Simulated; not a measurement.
The numbers below are computed, except where a source is named.
Isoelectronic series with 19 electrons, all held in the configuration [Ar] 4s1, which need not be the ground one along the series. Code: a radial shooting solver on a logarithmic mesh with Libxc functionals. Model: scalar-relativistic Kohn-Sham, LDA (Slater exchange, Perdew-Wang correlation), spin-polarised, spherical densities, point nucleus; open shells are filled with parallel spins first (spin-orbit coupling, left out, can overturn this in heavy ions). Total energies (hartree) and orbital eigenvalues (eV) (* marks an orbital that is empty in some or all of the ions):

ion    E (hartree)   4s down*      4s up    3p down
K       -600.56402    -1.9924    -2.6266   -18.7262
Co8+   -1366.98517  -111.7266  -114.1795  -242.1969
Br16+  -2464.75394  -338.4493  -342.5622  -668.0665
Tc24+  -3904.06266  -680.4145  -686.2149  -1294.164
Sb32+  -5699.40193  -1140.917  -1148.435  -2123.677
Pr40+   -7870.0248  -1725.216  -1734.481  -3161.551
Ho48+  -10441.1251  -2440.578  -2451.612  -4414.149
Re56+  -13445.7282  -3296.780  -3309.601  -5889.248
Bi64+  -16927.7363  -4307.025  -4321.642  -7596.121
Pa72+  -20947.0721  -5489.492  -5505.898  -9545.661
Es80+  -25588.9976  -6870.114  -6888.282  -11750.52
Bh88+  -30982.7501  -8488.040  -8507.899  -14225.19
Mc96+  -37344.5295  -10407.90  -10429.31  -16985.93

Timing: 13 timed runs behind this took 0.12 to 0.15 s of wall time each (median 0.13 s), on one thread (processor not recorded).
